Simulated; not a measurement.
Two isomers of CH5FS2Si: A = `CS[SiH](F)S`, B = `C[SiH](F)SS`.

Program: an electronic-structure code. Geometries: PBE0-D4/def2-TZVP. ΔE: electronic, gas phase. CCSD(T)/CBS is the MP2 limit (def2-TZVPP, def2-QZVPP) plus CCSD(T) − MP2 in def2-TZVPP, frozen cores. DFT in def2-TZVPP. B3LYP here is the variant with VWN-RPA as its local correlation; programs differ in this. One conformer a species, not always the lowest.

A:

Z-matrix (Å, degrees):
```
C
S 1 1.819
H 1 1.089 2 110.6
H 1 1.089 2 106.2 3 118.5
H 1 1.088 2 111.1 3 -122.7
Si 2 2.100 1 101.3 3 67.2
S 6 2.125 2 109.1 1 56.7
F 6 1.599 2 113.1 1 -62.2
H 6 1.477 2 106.8 1 -179.8
H 7 1.345 6 93.8 2 -160.7
```

B:

Z-matrix (Å, degrees):
```
C
Si 1 1.847
H 1 1.092 2 110.1
H 1 1.093 2 110.0 3 119.7
H 1 1.091 2 110.7 3 -120.2
F 2 1.601 1 108.4 3 -174.9
S 2 2.136 1 113.5 3 63.6
H 2 1.484 1 113.6 3 -55.1
S 7 2.067 2 98.9 1 54.0
H 9 1.346 7 97.7 2 86.1
```

**Question.** Which is lower in electronic energy at CCSD(T)/CBS, and by how much? (Estimate.)

**Answer.** The calculation gave: A, by 10.3 kcal/mol.

**Question.** Give E(B) − E(A) in kcal/mol with ωB97M-V, B2PLYP, BLYP-D4, MP2/def2-TZVPP, B3LYP-D4, PBE-D4, B3LYP. (Estimate.)

**Answer.** Computed: ωB97M-V 9.6, B2PLYP 9.9, BLYP-D4 8.5, MP2/def2-TZVPP 11.4, B3LYP-D4 9.1, PBE-D4 9.1, B3LYP 9.1. None reverses the order clearly.

**Question.** Does the order hold for the free energy at 298.15 K (harmonic terms from PBE0-D4)? (An estimate is asked.)

**Answer.** The program gave: Yes: G(B) − G(A) = +10.2 kcal/mol, for one conformer each. Modes under 60 cm⁻¹, often nearly free rotors, make the harmonic entropy too high.

Largest T1 diagnostic: 0.012.

From PBE to PBE0 (25 % exact exchange), in def2-TZVPP and without D4, E(B) − E(A) moves by +0.7 kcal/mol. At CCSD(T), def2-SVP lies +2.6 kcal/mol from the extrapolated value and def2-TZVPP +0.3 kcal/mol.

Wall times of runs on species here (10 atoms): BLYP-D4/def2-TZVPP single point (2 runs), 1.9 to 2.5 s each; PBE0-D4/def2-TZVPP single point (2 runs), 3.2 to 4.1 s each; B3LYP-D4/def2-TZVPP single point (2 runs), 4.6 to 6.5 s each; wB97M-V/def2-TZVPP single point (2 runs), 10 to 13 s each; PBE0-D4/def2-TZVP relaxation (2 runs), 32 to 59 s each; CCSD(T)/def2-TZVPP single point (2 runs), 2 to 3 min each. They ran on 4 threads of AMD EPYC 7B13 or Arm Neoverse V2. The hosts were shared, so the times are rough. The program was a development build.
